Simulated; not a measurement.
The numbers below are computed, except where a source is named.
The nobelium ion No68+, 34 electrons, occupied as [Ar] 3d10 4s2 4p4 (the NIST ground configuration). Level of theory: non-relativistic Kohn-Sham, TPSS, spin-polarised, spherical densities, point nucleus; open shells are filled with parallel spins first (spin-orbit coupling, left out, can overturn this in heavy ions); meta-GGA in the generalised Kohn-Sham scheme; relativity is left out, which matters for an element this heavy (a radial shooting solver on a logarithmic mesh with Libxc functionals).

Normalised radial functions P(r) = r R(r), r in bohr:

```
   r/bohr * 3d up, o 4p up (the largest magnitude, 3, reaches the edge; | marks zero, & curves that meet)
 0.000891                             &
 0.001133                             &
  0.00144                             &
 0.001816                             &
 0.002309                             &
 0.002935                             &
 0.003731                             *o
 0.004705                             *o
 0.005981                             * o
 0.007604                             * o
 0.009589                             *  o
  0.01219                             |*   o
   0.0155                             |*    o
   0.0197                             | *     o
  0.02484                             |   *    o
  0.03158                             |      * o
  0.04015                             |       o  *
  0.05063                             |   o           *
  0.06437                           o |                    *
  0.08183                    o        |                        *
    0.104                o            |                          *
   0.1312                   o         |                        *
   0.1668                             |o                *
    0.212                             |          *  o
   0.2674                             |    *              o
   0.3399                             |*               o
   0.4321                             *        o
   0.5493                             *  o
   0.6927                             &
   0.8806                             &
```

3d up: eigenvalue -8965.1 eV, 0 radial nodes, <r> = 0.121 bohr, 90 % of the charge inside 0.185 bohr. 4p up: eigenvalue -4860.6 eV, 2 radial nodes at r = 0.0590, 0.164 bohr, <r> = 0.278 bohr, 90 % of the charge inside 0.395 bohr.

Time and hardware: the run behind this took 0.17 s (wall time) on one thread (processor not recorded).
